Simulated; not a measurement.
Reactions of C2H9BSi2 (`BC1C[SiH2][SiH2]1`).

Gas-phase electronic energies from the program, PBE0-D4/def2-TZVP geometries. CBS: MP2 limit from def2 TZ/QZ plus the TZ coupled-cluster correction, frozen cores. This one scheme is used for every species, atoms too. Functionals use def2-TZVPP. Open shells (•) are unrestricted, without spin–orbit coupling. Spin–orbit coupling would lower the free atoms: a little for B, C, Si. One conformer a species, not always the lowest.

```json
{"reaction": "`BC1C[SiH2][SiH2]1` → `CB[SiH]1C[SiH2]1`", "ωB97M-V (eV)": "-0.19", "PBE-D4 (eV)": "-0.46", "MP2/CBS(def2) (eV)": "-0.22"}
{"reaction": "`BC1C[SiH2][SiH2]1` + HCl → `ClC1C[SiH2][SiH2]1` + BH₃", "ωB97M-V (eV)": "0.77", "PBE-D4 (eV)": "0.87", "MP2/CBS(def2) (eV)": "0.78"}
{"reaction": "`BC1C[SiH2][SiH2]1` → `BC(=C)[SiH2][SiH3]`", "ωB97M-V (eV)": "0.24", "PBE-D4 (eV)": "0.31", "MP2/CBS(def2) (eV)": "0.31"}
{"reaction": "`BC1C[SiH2][SiH2]1` → `CB1[SiH2]C[SiH2]1`", "ωB97M-V (eV)": "-0.29", "PBE-D4 (eV)": "-0.35", "MP2/CBS(def2) (eV)": "-0.20"}
{"reaction": "`BC1C[SiH2][SiH2]1` → B• + 2 C• + 9 H• + 2 Si•", "ωB97M-V (eV)": "50.65", "PBE-D4 (eV)": "50.93", "MP2/CBS(def2) (eV)": "50.70"}
{"reaction": "`BC1C[SiH2][SiH2]1` + H–F → `FC1C[SiH2][SiH2]1` + BH₃", "ωB97M-V (eV)": "1.05", "PBE-D4 (eV)": "1.16", "MP2/CBS(def2) (eV)": "1.34"}
```

Problem. Give the CCSD(T)/CBS values in the same order. (Estimate.)

Solution. Computed: -0.22, 0.75, 0.15, -0.31, 50.37, 1.16 eV.

Largest T1 diagnostic: 0.014, for B•.

Wall-clock times of runs on species here (2 to 14 atoms): B97M-V/def2-TZVPP single point (5 runs), 0.45 to 11 s each; PBE0-D4/def2-TZVP vibrational analysis (5 runs), 1.2 s to 3.6 min each; wB97M-V/def2-TZVPP single point (9 runs), 0.55 to 22 s each; CCSD(T)/def2-TZVPP single point (9 runs), 0.25 s to 17 min each. They ran on 2 to 4 threads of Arm Neoverse V1 or Arm Neoverse V2 (where recorded). Some hosts were shared, and the program was a development build.
